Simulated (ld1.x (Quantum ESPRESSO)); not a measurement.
# O (Z = 8) RRKJ: all-electron and pseudo phase curves

* Element: O (Z = 8)
* Generator: ld1.x (Quantum ESPRESSO) 7.5
* Type: norm-conserving RRKJ (Kleinman–Bylander form)
* Functional: PBEsol
* Relativity: non-relativistic
* Frozen core: [He]
* Valence charge: 6
* Reference configuration: 2s2 2p3 (charge +1)
* Partial waves: 2s (bound): rc 0.60 bohr; 2p (bound): rc 2.10 bohr
* Local potential: all-electron potential smoothed inside 0.55 bohr (lloc = -1)
* Core correction: Bessel-smoothed model core inside 0.55 bohr
* rho0: 0.001

The phase is arctan(r·u′/u) with u = r·R(r), unwrapped; energies in Ry, scanned from -5 to 5 Ry. A pole is an energy at which the radial function vanishes at the test radius. The pseudo phase is shifted by a multiple of π to meet the all-electron one at the reference energy, and phase errors are pseudo minus all-electron; the curves can meet again beyond the range given. Levels narrower than the energy grid can be missing from the lists of poles.

```tsv
channel	radius (bohr)	reference energy (Ry)	poles, all-electron	poles, pseudo	unbroken range about the reference energy with phases within 0.05 rad	phase error 1 Ry above the reference energy (rad)
s	2.29	-2.90	-2.71, 4.42	-2.71, 4.33	the whole range	-0.000
p	2.29	-1.79	-1.56, 4.44	-1.55, 4.61	below 0.0	+0.013
```

Phases in the s channel:

```csv
E (Ry),all-electron,pseudo
-5.00,1.331,1.331
-4.74,1.318,1.318
-4.48,1.303,1.303
-4.22,1.283,1.283
-3.96,1.254,1.254
-3.70,1.209,1.209
-3.44,1.116,1.116
-3.18,0.767,0.767
-2.92,-1.174,-1.174
-2.66,-1.608,-1.608
-2.40,-1.715,-1.716
-2.14,-1.772,-1.772
-1.88,-1.814,-1.814
-1.62,-1.851,-1.852
-1.36,-1.889,-1.890
-1.10,-1.932,-1.933
-0.84,-1.982,-1.983
-0.58,-2.046,-2.048
-0.32,-2.131,-2.134
-0.06,-2.252,-2.256
0.20,-2.433,-2.441
0.46,-2.711,-2.726
0.72,-3.113,-3.135
0.98,-3.557,-3.581
1.24,-3.908,-3.926
1.50,-4.139,-4.153
1.76,-4.289,-4.300
2.02,-4.391,-4.400
2.28,-4.464,-4.471
2.54,-4.519,-4.525
2.80,-4.562,-4.568
3.06,-4.596,-4.602
3.32,-4.625,-4.631
3.58,-4.650,-4.655
3.84,-4.672,-4.677
4.10,-4.691,-4.697
4.36,-4.709,-4.715
4.62,-4.725,-4.732
4.88,-4.741,-4.748
```

Timing: the calculation behind this took 0.96 s of wall time on one thread (processor not recorded).
